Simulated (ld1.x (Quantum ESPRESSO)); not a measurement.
**magnesium: PAW pseudisation with PBE, scalar-relativistic reference atom.**

Input for ld1.x (Quantum ESPRESSO) 7.5:

```
&input
   title='Mg', zed=12., rel=1, dft='PBE', iswitch=3,
   config='[Ne] 3s1.5 3p0.5',
   nld=2, rlderiv=1.30, eminld=-8.0, emaxld=5.0, deld=0.04
 /
 &inputp
   pseudotype=3, lpaw=.true., tm=.true., lloc=-1, rcloc=1.20,
   nlcc=.true., new_core_ps=.true.,
   which_augfun='PSQ', rmatch_augfun_nc=.true.,
   file_pseudopw='Mg.UPF', file_wfcaegen='ae.wfc', file_wfcncgen='nc.wfc', file_beta='beta', file_chi='chi', file_wfcusgen='us.wfc'
 /
4
2S  1  0   2.00   0.00  0.95  1.20  0.0
3S  2  0   1.50   0.00  0.95  1.20  0.0
2P  2  1   6.00   0.00  1.05  1.05  0.0
3P  3  1   0.50   0.00  1.05  1.05  0.0
 &test
   configts(1)='2s2 2p6 3s1.5 3p0.5'
 /
```

Command:

```bash
ld1.x < Mg.in > Mg.out
```

Resulting log (shortened: banner, matrices, multipoles, cross overlaps and the repeated all-electron block are left out):

```
[... start of the log left out ...]
     Ekin =     400.900053 Ry,     200.450027 Ha,    5454.523097 eV
     Encl =    -959.702029 Ry,    -479.851014 Ha,  -13057.411292 eV
     Eh   =     190.986405 Ry,      95.493203 Ha,    2598.502424 eV
     Exc  =     -32.618858 Ry,     -16.309429 Ha,    -443.802176 eV

     normalization and overlap integrals

     s(1S/1S) =  1.000000  <r> =   0.1306  <r2> =    0.0230  r(max) =   0.0854
     s(2S/2S) =  1.000000  <r> =   0.6970  <r2> =    0.5851  r(max) =   0.5434
     s(2P/2P) =  1.000000  <r> =   0.6889  <r2> =    0.6100  r(max) =   0.4796
     s(3S/3S) =  1.000000  <r> =   3.0991  <r2> =   11.2567  r(max) =   2.5284
     s(3P/3P) =  1.000000  <r> =   4.4368  <r2> =   23.7300  r(max) =   3.4130

     ------------------------ End of All-electron run ------------------------

     --------------------- Generating PAW atomic setup --------------------

      Generating local potential from pseudized AE potential:
      Matching radius rcloc =   1.2000

      Local pseudo, rcloc= 1.209 Estimated cut-off energy=    16.45 Ry

      Computing core charge for nlcc:

       r > 0.19 : true rho core
      Core charge pseudized with two Bessel functions
      Integrated core pseudo-charge :   1.58
      Wfc-us  2S rcutus= 1.209  Estimated cut-off energy=    36.04 Ry
      Wfc-us  3S rcutus= 1.209  Estimated cut-off energy=    75.16 Ry

 %%%%%%%%%%%%%%%%%%%%%%%%%%%%%%%%%%%%%%%%%%%%%%%%%%%%%%%%%%%%%%%%%%%%%%%%%%%%%%
     Error in routine invmat (3):
     error in DGETRF
 %%%%%%%%%%%%%%%%%%%%%%%%%%%%%%%%%%%%%%%%%%%%%%%%%%%%%%%%%%%%%%%%%%%%%%%%%%%%%%

     stopping ...
```

The run stopped because a PAW channel has rcut = rcutus, so it is not pseudised and its block of the matrix B = ⟨φ|χ⟩ is zero.

The run took about 0.05 s on one core of a shared server CPU.
